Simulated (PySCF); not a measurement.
**Dipole moment and polarisability of `Cc1cnn([SiH3])n1`**

C3H7N3Si.
SMILES with atom numbers: `[CH3:1][c:2]1[cH:3][n:4][n:5]([SiH3:6])[n:7]1` (hydrogens: H8, H9, H10 on C1; H11 on C3; H12, H13, H14 on Si6)

Structure used (GFN2-xTB, normal-mode sample at 300 K), in Å, numbered top down from 1:
```
atom  x, y, z in Å
C1    -2.4082    0.6303    0.3252
C2    -1.0565    0.1397   -0.0610
C3    -0.7964   -0.9085   -0.9312
N4     0.4914   -1.0858   -0.8780
N5     1.0015   -0.1735   -0.0175
Si6    2.8009   -0.0676    0.2272
N7     0.0933    0.5195    0.5407
H8    -2.8532   -0.1737    1.0434
H9    -3.1398    0.5911   -0.5947
H10   -2.2624    1.6913    0.7479
H11   -1.4727   -1.3777   -1.6409
H12    2.7328    0.9426    1.2893
H13    3.1779   -1.4216    0.6359
H14    3.3685    0.5156   -0.9763
```

Level: CAM-B3LYP/def2-SVPD (PySCF), static field, nuclei fixed, core orbitals frozen in the response. The polarisability tensor in these axes (au):

```
x   107.99  -1.86   3.49
y    -1.86  70.53   8.26
z     3.49   8.26  68.49
```

What are the eigenvalues, a third of the trace, and Δα (Δα² = ½Σ(αi − αj)² over the three pairs)?

Principal values 60.87, 77.80 and 108.33 au; mean 82.34 au = 12.20 Å³ = 13.58 × 10⁻⁴⁰ C²·m²/J; Δα = 41.66 au (51 % of the mean).

What is the dipole moment, and where does it point?

(0.60, -0.02, -0.16) D, 0.62 D in size, pointing from the negative to the positive side. Measured along this direction, the outermost atoms are H8 and H9 at the negative end and H14 at the positive end.

How large is μ²/3kT at 298 K beside α?

In Gaussian units μ²/3kT = 3.12 Å³ against 12.20 Å³, a ratio of 0.26; the Debye molar polarisation (4π/3)N_A(α + μ²/3kT) is 38.6 cm³/mol, leaving out the vibrational part.

Directions of the eigenvectors, and the extent of the frame along each?

Largest value along (1.00, -0.03, 0.08), where the nuclei span 6.46 Å; middle along (-0.03, 0.75, 0.66), 3.90 Å; least along (-0.08, -0.66, 0.75), 2.50 Å. The response follows the extents in order.

Find the Langevin capture rate constant for H3O+ (19.018 u) meeting this molecule (113.041 u), k = 2.342 × 10⁻⁹ cm³/s × √(α in Å³ / reduced mass in u).

The reduced mass is 16.28 u, so k = 2.03 × 10⁻⁹ cm³/s. The formula leaves out the permanent dipole, which adds to the capture rate.

This is a thermally displaced structure (GFN2-xTB, normal-mode sample at 300 K), isolated molecule.

The run behind these numbers computed excited states as well. On one thread of an Arm Neoverse V2, shared host, this took 29 s of wall time and 0.93 GiB of memory at its peak.
